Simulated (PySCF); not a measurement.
C2H2Cl2, charge +1, multiplicity 2. Atoms are numbered in the order given.

```xyz
6

Cl    -0.0562     2.1091     0.0000
C      0.4632     0.5277     0.0000
C     -0.4632    -0.5277     0.0000
Cl     0.0562    -2.1091     0.0000
H      1.5552     0.3519     0.0000
H     -1.5552    -0.3519     0.0000
```
Charge +1, spin multiplicity 2.

Coordinates come from a PBE-D3(BJ)/def2-SVP optimisation. The spin state was assumed, not searched.

Method: PBE-D3(BJ)/def2-SVP (PySCF).

Frequencies are harmonic and unscaled.

Q: List the normal modes with their intensities. (Estimate from the structure and the level; the computed values follow.)

A: 
```json
[
 {"mode": "1", "ν (cm⁻¹)": "162", "IR (km/mol)": "4.2", "moving atoms (share of kinetic energy)": "C 64 %, Cl 27 %, H 10 %"},
 {"mode": "2", "ν (cm⁻¹)": "239", "IR (km/mol)": "8.4", "moving atoms (share of kinetic energy)": "C 64 %, Cl 26 %, H 10 %"},
 {"mode": "3", "ν (cm⁻¹)": "357", "IR (km/mol)": "0.0", "moving atoms (share of kinetic energy)": "Cl 88 %, C 10 %"},
 {"mode": "4", "ν (cm⁻¹)": "814", "IR (km/mol)": "46.9", "moving atoms (share of kinetic energy)": "H 88 %, C 12 %"},
 {"mode": "5", "ν (cm⁻¹)": "830", "IR (km/mol)": "0.0", "moving atoms (share of kinetic energy)": "H 52 %, C 47 %"},
 {"mode": "6", "ν (cm⁻¹)": "920", "IR (km/mol)": "0.0", "moving atoms (share of kinetic energy)": "C 66 %, H 17 %, Cl 16 %"},
 {"mode": "7", "ν (cm⁻¹)": "939", "IR (km/mol)": "122.1", "moving atoms (share of kinetic energy)": "C 66 %, Cl 27 %"},
 {"mode": "8", "ν (cm⁻¹)": "1197", "IR (km/mol)": "6.8", "moving atoms (share of kinetic energy)": "H 86 %, C 13 %"},
 {"mode": "9", "ν (cm⁻¹)": "1226", "IR (km/mol)": "0.0", "moving atoms (share of kinetic energy)": "H 68 %, C 31 %"},
 {"mode": "10", "ν (cm⁻¹)": "1427", "IR (km/mol)": "0.0", "moving atoms (share of kinetic energy)": "C 79 %, H 20 %"},
 {"mode": "11", "ν (cm⁻¹)": "3111", "IR (km/mol)": "60.8", "moving atoms (share of kinetic energy)": "H 92 %"},
 {"mode": "12", "ν (cm⁻¹)": "3113", "IR (km/mol)": "0.0", "moving atoms (share of kinetic energy)": "H 91 %, C 9 %"}
]
```
